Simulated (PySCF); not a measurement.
C₅H₄N₃S (doublet state).
Cartesian coordinates in Å at the GFN2-xTB level; atoms count from 1:
```
atom  x, y, z in Å
N1     0.072    2.725    1.032
C2     0.349    1.687    0.628
C3     0.754    0.434    0.139
C4     2.120    0.081   -0.031
N5     2.341   -1.113   -0.495
S6     0.951   -1.917   -0.770
C7    -0.062   -0.616   -0.246
C8    -1.549   -0.737   -0.261
N9    -2.359    0.260    0.255
H10    2.951    0.725    0.197
H11   -1.878   -0.915   -1.306
H12   -1.837   -1.685    0.234
H13   -1.858    1.070    0.607
```

The hyperfine couplings belong to this conformer and change with its torsions.

Identity: `c1(C#N)c(C[NH])snc1` [radical].

The calculation used UKS B3LYP, pcH-1 on C H N S, non-relativistic, mean-field spin-orbit, GIAO (PySCF). Geometry: GFN2-xTB, one conformer, isolated molecule. Couplings are sensitive to structure, and on GFN2-xTB geometries they can be far from those on DFT ones.

Task: Count the α and β electrons and give S(S+1).

Result: Nα = 36, Nβ = 35 (71 in all), and S(S+1) = 0.75 for S = 1/2.

Mulliken spin populations, one withheld:

| atom | bound to | population |
| --- | --- | --- |
| N1 | C2 | +0.0031 |
| C2 | N1, C3 | -0.0014 |
| C3 | C2, C4, C7 | +0.0026 |
| C4 | C3, N5, H10 | +0.0013 |
| N5 | C4, S6 | -0.0006 |
| S6 | N5, C7 | +0.0059 |
| C7 | S6, C8, C3 | +0.0027 |
| C8 | C7, N9, H11, H12 | ? |
| N9 | C8, H13 | +0.9602 |
| H10 | C4 | -0.0001 |
| H11 | C8 | +0.0740 |
| H12 | C8 | +0.0676 |
| H13 | N9 | -0.0311 |

Task: What does C8 hold?

Result: 1 − (1.0842) gives -0.084, since all populations sum to 2S.

Task: Sum the populations by element and by sign.

Result: Nitrogen +0.96, hydrogen +0.11, sulfur +0.01, carbon -0.08. The positive populations sum to 1.12, the negative ones to -0.12.

Task: The run gives ⟨S²⟩ = 0.7535. What does that say of the overlap of α and β orbitals, and of the weight of higher spin?

Result: Σ|⟨iα|jβ⟩|² over occupied orbitals = Nβ − [⟨S²⟩ − S(S+1)] = 35 − 0.0035 = 34.9965. If the quartet state (S + 1) were the only admixture, its weight would be 0.0035/(2S + 2) = 0.12 %. For Kohn–Sham this describes the determinant of the orbitals, not the true wave function.

Task: What Fermi-contact NMR shifts do the couplings of C2, C7, C8, N9 imply at 350 K (Curie law, g = gₑ)?

Result: δ = a_FC·h·gₑ μB S(S+1)/(3 g_N μN kT), with k/h = 20836.6 MHz/K:

| nuclei | isotope | a_FC (MHz) | g_N | contact shift (ppm) |
| --- | --- | --- | --- | --- |
| C2 | 13C | -0.37 | 1.4048 | -33 |
| C7 | 13C | -4.06 | 1.4048 | -364 |
| C8 | 13C | -39.22 | 1.4048 | -3518 |
| N9 | 14N | 31.95 | 0.4038 | +9974 |

The sign follows the spin density at the nucleus: positive density means a positive shift.

The spin density at the nucleus, in bohr⁻³, is negative for C8 (-0.0349), H13 (-0.0135) and C7 (-0.0036), for instance. A restricted open-shell determinant has no negative spin density anywhere; here it arises because α and β orbitals differ (spin polarisation).

Cost: the PySCF run behind this (13 atoms in its input) needed 86 s on one thread of Arm Neoverse V1, with a peak memory of 0.97 GiB. The host was shared, so the time is rough.
